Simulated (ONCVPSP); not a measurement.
**hafnium (Hf): excitation energies, all-electron against ONCV**

hafnium, optimised norm-conserving Vanderbilt (ONCV), made with ONCVPSP 4.0.1 (LDA (Perdew-Wang 92), scalar-relativistic). Core [Kr] 4d10 4f14, reference 5s2 5p6 5d2 6s2. Waves: 5s+6s: rc 1.70 bohr, ncon 4, nbas 8, qcut 8.2 1/bohr, 3 projectors, debl 1.3 Ha; 5p: rc 1.35 bohr, ncon 5, nbas 8, qcut 5.9 1/bohr, 2 projectors, debl 1.7 Ha; 5d: rc 1.35 bohr, ncon 4, nbas 7, qcut 6.2 1/bohr, local. Local part: the d channel. Core correction: Teter function, fcfact 3.75, rcfact 1.55.

Energies are relative to the spin-unpolarised reference configuration 5s2 5p6 5d2 6s2; without spin polarisation the order of configurations can differ from experiment. Not all tests gave a result: 1 of 4 tests not solved or not reliable.

```tsv
valence configuration	charge	ΔE all-electron (eV)	error AE − PS (meV)
5s2 5p6 5d2 6s1	+1	8.191	-1.6
5s2 5p6 5d2 6s0	+2	22.686	+0.9
5s2 5p6 5d2 6s0 6p1	+1	12.983	-0.8
```

Levels in the configuration 5s2 5p6 5d2 6s0:

```tsv
level	all-electron (eV)	pseudo (eV)
5s	-82.390	-82.459
5p	-50.895	-50.930
5d	-17.015	-17.010
```

The ONCVPSP run behind this took 4.8 s (wall time) on one thread (processor not recorded).
